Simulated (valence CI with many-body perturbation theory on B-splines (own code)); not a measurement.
**Rg²⁸⁺: calculated level list**

Computed by relativistic CI+MBPT: five valence electrons over a frozen Dirac-Fock core [Xe] 4f14 5d10, a basis of 7 s, 7 p, 7 d, 7 f, 4 g, 2 h functions for each j, with the one-electron correlation potential Σ1 (screened to all orders), the two-electron term Σ2, the three-electron term Σ3, Breit, model QED; selected single and double excitations, second order for the rest, scaled by the run's own slope (own B-spline code, finite nucleus).

No measured spectrum was set against this ion. As an estimate, large intervals hold to a few tenths of a per cent, small ones and those within an open d or f shell to about a per cent. Among the levels kept, up to 1000 cm⁻¹ of a level comes from second order outside the variational space, and about a tenth of that is noise between levels of different J, which matters for small intervals. The start configuration was taken from a lighter ion of the sequence.

Levels 91 to 135 of 207, with energies above the lowest level, (5f5/2^4 6s) J=7/2. "Leading %" is the weight of the configuration and term that name the level; weights of strongly mixed levels are sums over their largest components and can fall short. In the jj column 3d3/2^4 stands for four electrons in 3d with j = 3/2. Lifetimes count E1, E2, E3, M1 and M2 decay at the calculated energies, and are blank where another channel may lead or the interval is too uncertain; long ones can be off by a factor of two.

| No. | Configuration | Term | J | E (cm⁻¹) | Leading % | Lifetime | g | Leading jj |
| --- | --- | --- | --- | --- | --- | --- | --- | --- |
| 91 | 5f4 6s | 4P | 1/2 | 140460 | 61 | 18.6 μs | 1.634 | 5f5/2^2 5f7/2^2 6s (90 %) |
| 92 | 5f5 | 4D° | 7/2 | 140740 | 28 | 16.9 μs | 1.332 | 5f5/2^4 5f7/2 (54 %) |
| 93 | 5f5 | 4H° | 9/2 | 141270 | 23 | 12.7 μs | 1.067 | 5f5/2^3 5f7/2^2 (64 %) |
| 94 | 5f4 6s | 6S | 5/2 | 141480 | 31 | 68.1 μs | 1.434 | 5f5/2^2 5f7/2^2 6s (76 %) |
| 95 | 5f4 6s | 4I | 9/2 | 141740 | 22 | 16.1 μs | 1.006 | 5f5/2^3 5f7/2 6s (73 %) |
| 96 | 5f5 | 4L° | 15/2 | 142310 | 49 | 90.5 μs | 1.007 | 5f5/2^3 5f7/2^2 (94 %) |
| 97 | 5f4 6s | 4D | 3/2 | 142560 | 28 | 4.52 μs | 0.988 | 5f5/2^3 5f7/2 6s (66 %) |
| 98 | 5f4 6s | 4M | 15/2 | 142820 | 33 | 93.4 μs | 1.007 | 5f5/2^2 5f7/2^2 6s (98 %) |
| 99 | 5f4 6s | 2F | 5/2 | 143080 | 21 | 12.3 μs | 1.024 | 5f5/2^3 5f7/2 6s (68 %) |
| 100 | 5f5 | 4P° | 3/2 | 143240 | 34 | 185 μs | 1.494 | 5f5/2^3 5f7/2^2 (85 %) |
| 101 | 5f3 6s2 | 2H° | 9/2 | 144240 | 24 | 38.2 μs | 1.050 | 5f5/2^2 5f7/2 6s^2 (60 %) |
| 102 | 5f5 | 2N° | 19/2 | 144750 | 34 | 21.6 ms | 1.035 | 5f5/2^3 5f7/2^2 (93 %) |
| 103 | 5f5 | 4H° | 11/2 | 145310 | 23 | 34.9 μs | 1.059 | 5f5/2^3 5f7/2^2 (89 %) |
| 104 | 5f4 6s | 4M | 19/2 | 145690 | 62 | 322 μs | 1.089 | 5f5/2^2 5f7/2^2 6s (98 %) |
| 105 | 5f4 6s | 4G | 7/2 | 145820 | 33 | 8.05 μs | 0.977 | 5f5/2^2 5f7/2^2 6s (88 %) |
| 106 | 5f5 | 2N° | 21/2 | 146590 | 46 | 17.1 s | 1.039 | 5f5/2^3 5f7/2^2 (97 %) |
| 107 | 5f5 | 4K° | 13/2 | 146770 | 48 | 84.5 μs | 0.992 | 5f5/2^3 5f7/2^2 (88 %) |
| 108 | 5f4 6s | 4F | 3/2 | 146990 | 43 | 24.2 μs | 0.526 | 5f5/2^2 5f7/2^2 6s (90 %) |
| 109 | 5f4 6s | 4F | 5/2 | 147510 | 47 | 13.1 μs | 0.927 | 5f5/2^2 5f7/2^2 6s (87 %) |
| 110 | 5f5 | 2M° | 17/2 | 147930 | 49 | 62.2 μs | 1.004 | 5f5/2^3 5f7/2^2 (97 %) |
| 111 | 5f5 | 4I° | 13/2 | 148160 | 32 | 119 μs | 1.047 | 5f5/2^3 5f7/2^2 (93 %) |
| 112 | 5f4 6s | 4L | 17/2 | 148490 | 52 | 301 μs | 1.061 | 5f5/2^2 5f7/2^2 6s (96 %) |
| 113 | 5f4 6s | 4F | 9/2 | 148940 | 28 | 29.3 μs | 1.147 | 5f5/2^2 5f7/2^2 6s (86 %) |
| 114 | 5f4 6s | 4H | 11/2 | 149480 | 44 | 30.1 μs | 1.094 | 5f5/2^2 5f7/2^2 6s (87 %) |
| 115 | 5f5 | 2I° | 11/2 | 150890 | 24 | 19.2 μs | 1.072 | 5f5/2^3 5f7/2^2 (64 %) |
| 116 | 5f5 | 4G° | 5/2 | 151170 | 38 | 9.14 μs | 0.857 | 5f5/2^3 5f7/2^2 (87 %) |
| 117 | 5f4 6s | 4I | 13/2 | 151290 | 48 | 129 μs | 1.100 | 5f5/2^2 5f7/2^2 6s (95 %) |
| 118 | 5f5 | 4F° | 9/2 | 151400 | 23 | 10.7 μs | 1.065 | 5f5/2^3 5f7/2^2 (89 %) |
| 119 | 5f4 6s | 4F | 3/2 | 152530 | 34 | 14.0 μs | 1.025 | 5f5/2^2 5f7/2^2 6s (97 %) |
| 120 | 5f4 6s | 2L | 15/2 | 153860 | 46 | 43.3 μs | 0.994 | 5f5/2^2 5f7/2^2 6s (91 %) |
| 121 | 5f4 6s | 4F | 7/2 | 154340 | 40 | 24.1 μs | 1.187 | 5f5/2^2 5f7/2^2 6s (79 %) |
| 122 | 5f5 | 4G° | 5/2 | 156760 | 38 | 5.32 μs | 1.114 | 5f5/2^3 5f7/2^2 (88 %) |
| 123 | 5f4 6s | 4M | 17/2 | 157210 | 32 | 251 μs | 1.005 | 5f5/2^2 5f7/2^2 6s (92 %) |
| 124 | 5f3 6s2 | 4I° | 13/2 | 157350 | 50 | 31.4 μs | 1.037 | 5f5/2 5f7/2^2 6s^2 (78 %) |
| 125 | 5f4 6s | 4S | 3/2 | 157730 | 33 | 9.50 μs | 1.186 | 5f5/2^2 5f7/2^2 6s (85 %) |
| 126 | 5f5 | 2K° | 15/2 | 157950 | 36 | 69.6 μs | 1.074 | 5f5/2^3 5f7/2^2 (89 %) |
| 127 | 5f5 | 4D° | 7/2 | 158500 | 21 | 6.84 μs | 1.105 | 5f5/2^3 5f7/2^2 (79 %) |
| 128 | 5f4 6s | 2P | 1/2 | 158620 | 48 | 5.15 μs | 0.922 | 5f5/2^2 5f7/2^2 6s (90 %) |
| 129 | 5f4 6s | 4F | 5/2 | 158660 | 31 | 5.89 μs | 0.950 | 5f5/2^2 5f7/2^2 6s (95 %) |
| 130 | 5f4 6s | 2H | 9/2 | 159360 | 26 | 11.1 μs | 0.991 | 5f5/2^2 5f7/2^2 6s (92 %) |
| 131 | 5f4 6s | 2F | 7/2 | 159750 | 26 | 10.7 μs | 1.127 | 5f5/2^2 5f7/2^2 6s (87 %) |
| 132 | 5f4 6s | 4I | 15/2 | 160040 | 40 | 30.2 μs | 1.088 | 5f5/2^2 5f7/2^2 6s (96 %) |
| 133 | 5f4 6s | 4H | 13/2 | 160080 | 22 | 14.8 μs | 1.133 | 5f5/2^2 5f7/2^2 6s (77 %) |
| 134 | 5f4 6s | 2G | 9/2 | 160390 | 28 | 20.0 μs | 1.117 | 5f5/2^2 5f7/2^2 6s (70 %) |
| 135 | 5f4 6s | 2I | 11/2 | 160510 | 30 | 34.9 μs | 1.010 | 5f5/2^2 5f7/2^2 6s (82 %) |

Where two levels of one J and parity lie close, their mixing, g and order are uncertain.

Timing: the calculation behind this took 22 min of wall time on one thread of Intel Xeon at 2.3 GHz. The host was shared, so the time is rough.
